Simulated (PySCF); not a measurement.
Ranking problems on computed properties.

Species are written as SMILES; each is one conformer at its optimised geometry, gas phase (atoms past krypton carry core potentials, spin–orbit coupling is left out); the electronic structure was computed with PySCF and density fitting.

Dipoles, sizes and rotational constants follow the conformer. The torsions of the flexible species, by atom-mapped SMILES:
- `[CH3:1][O:2][Si@@H:3]([SiH2:4][O:5][SiH3:6])[S:7][CH3:8]`: C1–O2–Si3–Si4 -178°, O2–Si3–Si4–O5 170°, Si3–Si4–O5–Si6 -164°, O2–Si3–S7–C8 161°
- `[F:1][CH2:2][CH2:3][Cl:4]`: F1–C2–C3–Cl4 -179°
- `[CH2:1]=[CH:2][C:3]([F:4])([F:5])[Br:6]`: C1–C2–C3–F4 -128°
- `[CH2:1]=[C:2]([Br:3])[CH:4]([F:5])[F:6]`: C1–C2–C4–F5 1°
- `[CH3:1][NH:2][GeH:3]([GeH3:4])[GeH3:5]`: C1–N2–Ge3–Ge4 -178°
- `[CH3:1][CH2:2][PH:3](=[O:4])[CH2:5][CH3:6]`: C1–C2–P3–O4 -175°, C2–P3–C5–C6 175°

The conformers of `CC(=O)C1(F)OCOCO1` aren't listed.

(1) Rank by lowest singlet excitation, highest first (TDDFT wB97X-D/def2-SVPD at PBE0-D3(BJ)/def2-SVP geometries).
A. `CC(=O)C1(F)OCOCO1`
B. `[F][Sb]([CH3])[CH3]`
C. `C=CC(F)(F)Br`
D. `N#C[BH2-][AsH3+]`
E. `S(C)[Si@@H](OC)[SiH2]O[SiH3]`
F. `[O]=[W](=[O])=[O]`
G. `FCCCl`

(2) By how much do the two ends of that ranking differ?

(3) Rank by HOMO energy, lowest first (wB97X-D/def2-SVPD at PBE0-D3(BJ)/def2-SVP geometries).
A. `[O]=[W](=[O])=[O]`
B. `CC(=O)C1(F)OCOCO1`
C. `N#C[BH2-][AsH3+]`
D. `C=CC(F)(F)Br`
E. `FCCCl`
F. `CO[Si@@H]([SiH2]O[SiH3])SC`

(4) Rank by lowest triplet excitation (Tamm–Dancoff), highest first (TDA wB97X-D/def2-SVPD at PBE0-D3(BJ)/def2-SVP geometries).
A. `FCCCl`
B. `N#C[BH2-][AsH3+]`
C. `CC(=O)C1(F)OCOCO1`
D. `[CH3][Sb]([CH3])[F]`
E. `[O]=[W](=[O])=[O]`
F. `CO[Si@@H]([SiH2]O[SiH3])SC`

(5) By how much do the two ends of that ranking differ?

(6) Rank by static isotropic polarisability, lowest first (wB97X-D/def2-SVPD at PBE0-D3(BJ)/def2-SVP geometries).
A. `C(=O)(C)C1(F)OCOCO1`
B. `[CH3][Sb]([CH3])[F]`
C. `[SiH2](O[SiH3])[Si@@H](SC)OC`
D. `FCCCl`
E. `[O]=[W](=[O])=[O]`

(7) Rank by electronic spatial extent ⟨r²⟩ about the centre of nuclear charge, lowest first (CAM-B3LYP/def2-SVPD at PBE0-D3(BJ)/def2-SVP geometries).
A. `FC1=CC=C[SiH2]1`
B. `C[NH][GeH]([GeH3])[GeH3]`
C. `C[PH](C)=O`
D. `C=C(Br)C(F)F`
E. `CC[PH](=O)CC`

(8) Give the two extremes of that set in Å².

(9) Rank by vertical ionisation energy, highest first (ΔSCF wB97X-D/def2-SVPD at PBE0-D3(BJ)/def2-SVP geometries).
A. `N#C[BH2-][AsH3+]`
B. `C1OC(C(=O)C)(OCO1)F`
C. `[CH3][Sb]([CH3])[F]`
D. `CO[Si@@H]([SiH2]O[SiH3])SC`

(10) By how much do the two ends of that ranking differ?

Results:

(1) G (7.51 eV), D (6.75 eV), C (5.84 eV), E (5.11 eV), B (4.92 eV), A (4.41 eV), F (2.74 eV).

(2) By 4.77 eV, between `FCCCl` and `[O]=[W](=[O])=[O]`.

(3) A (-10.90 eV), E (-10.76 eV), C (-10.41 eV), D (-10.11 eV), B (-9.74 eV), F (-8.50 eV).

(4) A (6.83 eV), B (5.91 eV), F (4.77 eV), D (4.08 eV), C (3.84 eV), E (2.63 eV).

(5) By 4.20 eV, between `FCCCl` and `[O]=[W](=[O])=[O]`.

(6) D (41.1 au), E (44.0 au), B (68.1 au), A (71.3 au), C (133.4 au).

(7) C (397 bohr²), A (649 bohr²), E (904 bohr²), D (923 bohr²), B (1991 bohr²).

(8) `C[PH](C)=O`: 111 Å²; `C[NH][GeH]([GeH3])[GeH3]`: 558 Å².

(9) A (10.82 eV), B (10.08 eV), C (9.27 eV), D (8.64 eV).

(10) By 2.18 eV, between `N#C[BH2-][AsH3+]` and `CO[Si@@H]([SiH2]O[SiH3])SC`.

Wall-clock times: TDDFT CAM-B3LYP/def2-SVPD (5 runs, 9 to 17 atoms), 15 s to 5.4 min each; TDDFT wB97X-D/def2-SVPD (7 runs, 4 to 20 atoms), 6 s to 8.1 min each. They ran on one thread of various AMD EPYC and Arm Neoverse processors (where recorded). The times give a sense of scale, and aren't a controlled comparison. Some hosts were shared with other jobs.
